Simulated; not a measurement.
Reactions of `C=[CH][AlH][CH2][SiH3]`.

Program: an electronic-structure code. Geometries: PBE0-D4/def2-TZVP. ΔE: electronic, gas phase. CCSD(T)/CBS is the MP2 limit (def2-TZVPP, def2-QZVPP) plus CCSD(T) − MP2 in def2-TZVPP, frozen cores. This one scheme is used for every species. One conformer a species, not always the lowest.

| reaction | MP2/CBS(def2) (kcal/mol) |
| --- | --- |
| `C=[CH][AlH][CH2][SiH3]` + `S[SiH2]S` → `[SiH3]S[SiH2]S` + `C=[CH][AlH][CH3]` | -13.4 |
| `C=[CH][AlH][CH2][SiH3]` + H₂ → `C=[CH][AlH][CH3]` + SiH₄ | -0.2 |
| `C=[CH][AlH][CH2][SiH3]` + H₂O → `C=[CH][AlH][OH]` + `C[SiH3]` | -30.3 |
| `C=[CH][AlH][CH2][SiH3]` + `CO[SiH](N)F` → `C=C[Si](N)(F)OC` + `[AlH2][CH2][SiH3]` | 1.2 |
| `C=[CH][AlH][CH2][SiH3]` → `CC1[CH2][AlH][SiH2]1` | 6.9 |
| `C=[CH][AlH][CH2][SiH3]` + HCl → `[SiH3][CH2][AlH][Cl]` + ethylene | -39.9 |

Q: Give the CCSD(T)/CBS values in the same order. (An estimate is asked.)

A: The calculation gave: -12.3, -1.8, -30.1, 0.7, 8.0, -39.2 kcal/mol.

Largest T1 diagnostic: 0.012, for `C=[CH][AlH][OH]`.

Wall times of runs on species here: PBE0-D4/def2-TZVP vibrational analysis (12 runs), 0.15 s to 6.6 min each. They ran on 2 to 4 threads of various AMD EPYC, Arm Neoverse and Intel Xeon processors (where recorded). Some shared hosts; development build.
